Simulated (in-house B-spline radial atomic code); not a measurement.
Response and correlation of the francium ion Fr⁸¹⁺

Closed shell [He] 2s2 (2p1/2)2. Computed with an all-electron radial atomic-structure program (B-spline basis): Dirac-Hartree-Fock, relativistic RPA (time-dependent Dirac-Hartree-Fock) for the response and second-order many-body perturbation theory for correlation, no-pair Dirac-Coulomb Hamiltonian, finite nucleus.

The shells are closed in jj coupling only; the real ground state mixes other jj configurations.

Command:
```bash
python run_mb.py task.json out
```
Settings (nuclear radius in fm, box in bohr, cutoff in hartree; a minus after a letter marks j = l - 1/2):
```
basis_form          2
Z                   87
core_configuration  [He] 2s2 2p-2
rms_radius          5.6951
mass_number         223
speed_of_light      137.036
box_radius          1.325
lmax                7
intervals           54
virtual_cutoff      189225.0
```

Cost of the run: 0.5 s on 1 thread of Intel(R) Xeon(R) Platinum 8259CL CPU @ 2.50GHz, on a shared host.

| multipole (bohr³, bohr⁵, bohr⁷) | uncoupled | coupled RPA |
| --- | --- | --- |
| dipole | 2.6117e-05 | 2.7135e-05 |
| quadrupole | 7.7335e-08 | 8.1203e-08 |
| octupole | 3.4576e-10 | ? |

Question: What is the coupled octupole polarisability?

Answer: 3.4942e-10 atomic units, +1 % against the uncoupled value.

Question: Which subshells carry the dipole polarisability?

Answer: 2s1/2 86.3 %, 2p1/2 13.5 %, 1s1/2 0.2 %.

Question: What does the dipole shielding factor come to?

Answer: The dipole shielding factor is 0.069, against the exact N/Z = 6/87 = 0.069 of the non-relativistic theorem.

Dipole polarisability at imaginary frequency:

```tsv
u (Eh)	α(iu) (bohr³)
0	2.714e-05
14.9	2.687e-05
37.1	2.557e-05
74.3	2.197e-05
111	1.822e-05
149	1.501e-05
223	1.089e-05
297	8.516e-06
371	6.994e-06
520	5.086e-06
743	3.455e-06
1110	2.061e-06
1490	1.34e-06
2230	7.061e-07
3710	2.973e-07
7430	8.486e-08
```

Question: What dispersion coefficients follow for two such ions (the dispersion part alone)?

Answer: C6 = (3/π)∫α(iu)²du = 1.054e-07 hartree·bohr⁶ and C8 = 2.107e-09 hartree·bohr⁸.

Lowest J = 1 odd-parity excitations:

```tsv
energy (eV)	oscillator strength	leading channel	weight
3586.2	0.366	2s1/2 → p3/2	1.0
15453	0.0311	2p1/2 → s1/2	0.999
15944	0.29	2s1/2 → p1/2	0.999
16613	1.03	2p1/2 → d3/2	0.999
16879	0.249	2s1/2 → p3/2	0.999
20759	0.00729	2p1/2 → s1/2	1.0
21173	0.0901	2s1/2 → p1/2	0.985
21235	0.197	2p1/2 → d3/2	0.985
```

Second-order correlation energy by the highest angular momentum of the excited pair (hartree): s -0.02869, p -0.1576, d -0.07655, f -0.01463, g -0.004287, h -0.001707, i -0.0008033, k -0.0004307.

Question: What is the second-order correlation energy at the partial-wave limit?

Answer: The listed waves sum to -0.28466 hartree; extrapolating the increments as (l + 1/2)⁻⁴ gives -0.28554 hartree, -1.29 eV per electron.
